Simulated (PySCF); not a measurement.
Several structures and their simulated spectra, in scrambled order.

A. `C1C(C2=PC=NC=C2[SiH3])C1`
B. SMILES C#Cc1cnnn1C
C. `CN(/C=C\F)C1CCC1`

Spectrum 1. 1H NMR (500 MHz, computed): δ 6.07 (m, 1H), 4.76 (m, 1H), 3.47 (m, 1H), 3.06 (s, 3H), 2.27 (m, 2H), 2.16 (m, 2H), 1.62 (m, 1H), 1.58 (m, 1H). 13C{1H} NMR (computed): δ 133.5 (CH), 125.4 (CH), 61.3 (CH), 32.6 (CH3), 29.1 (CH2), 13.0 (CH2).

Spectrum 2. 1H NMR (500 MHz, computed): δ 7.98 (s, 1H), 4.23 (s, 3H), 3.64 (s, 1H). 13C{1H} NMR (computed): δ 144.6 (CH), 126.2 (C), 101.6 (CH), 75.4 (C), 35.7 (CH3).

Spectrum 3. 1H NMR (500 MHz, computed): δ 10.66 (m, 1H), 9.13 (m, 1H), 4.66 (s, 3H), 2.05 (m, 1H), 1.64 (m, 2H), 1.25 (m, 2H). 13C{1H} NMR (computed): δ 210.7 (C), 193.7 (CH), 157.5 (CH), 128.1 (C), 27.7 (CH), 25.3 (CH2).

Relativity neglected, one averaged value for each set of equivalent atoms, single conformer, in vacuum. GFN2-xTB geometry; GIAO PBE0/pcSseg-1 shieldings; PySCF 2.14.0 with density-fitted response routines.

Chemical shifts δ = σref − σ; 1H, 13C vs TMS, all at this level. Splittings of carbon signals by F and P are missing where no couplings were computed. Where no couplings were computed, multiplicities follow the n + 1 count of equivalent neighbours, and m marks all less simple cases (inequivalent or close neighbours, rings, F or P nearby). Shifts are as computed. Against solution values, carbons near 30 ppm lie about +3 ppm off and those near 130 ppm about +5 ppm. Of 1211 compounds with measured shifts, 218 miss one by over three times the rms of a fit or turn the order of signals round; such compounds aren't used in these exercises.

**Question.** Match each spectrum to its structure.

**Answer.** 1–C, 2–B, 3–A.

- Spectrum 1 (C): 6 13C signals; δC 125.4 is an alkene carbon bearing nitrogen; δC 61.3 is an sp3 CH bonded to N.
- Spectrum 2 (B): 5 13C signals; δC 144.6 is an aromatic CH next to a ring nitrogen; δC 101.6 is a terminal alkyne carbon.
- Spectrum 3 (A): 6 13C signals; δC 193.7 is an aromatic CH next to a ring nitrogen; δC 157.5 is an aromatic CH next to a ring nitrogen.

Time and hardware: 3 timed runs behind this (PBE0/pcSseg-1 NMR shielding; inputs of 13 to 21 atoms) took 16 s to 3.1 min of wall time each, on one thread of various Arm Neoverse and Intel Xeon processors. The hosts were shared with other jobs.
